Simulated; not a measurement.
Question: Numerical settings for neutral dubnium, [Rn] 5f14 6d3 7s2. Method: Dirac Kohn-Sham, PBE, spin-unpolarised, spherical densities, finite nucleus; open shells are shared between the two j in proportion to 2j + 1; Fermi nuclear charge, rms radius 5.96 fm (estimated from 0.836 A^(1/3) + 0.57 fm); computed with a radial shooting solver on a logarithmic mesh with Libxc functionals. The defaults (mesh step 0.008 in ln r, mesh end at 40 bohr or more with all orbitals vanishing there, Anderson mixing 0.5 over 9 steps, residual threshold near 1e-9 with the energy settled to 1e-9 hartree or 1e-11 of itself, here a cap of 81 iterations) give E = -39719.187 hartree and 6d5/2 at -2.543 eV in 15 iterations. Run on one thread of a shared host, so times are rough (Arm Neoverse V1): 0.24 s of CPU time, 0.24 s wall, 15 iterations on 2440 mesh points. One setting is changed at a time: mesh step in ln r 0.2; mesh step in ln r 0.08; mesh step in ln r 0.012; mesh end (bohr) 12; mesh end (bohr) 400; residual threshold 1e-16; residual threshold 1e-13; mixing 0.01; linear mixing, mixing 0.05; linear mixing, mixing 0.5; mixing history 3; iteration cap 3. Which runs fail to converge, and which converge to a wrong energy?

Answer: Not converged within the cap: mesh step in ln r 0.2; mesh step in ln r 0.08; residual threshold 1e-16; linear mixing, mixing 0.05; iteration cap 3. No run marked as converged misses the energy by more than 1 mhartree.
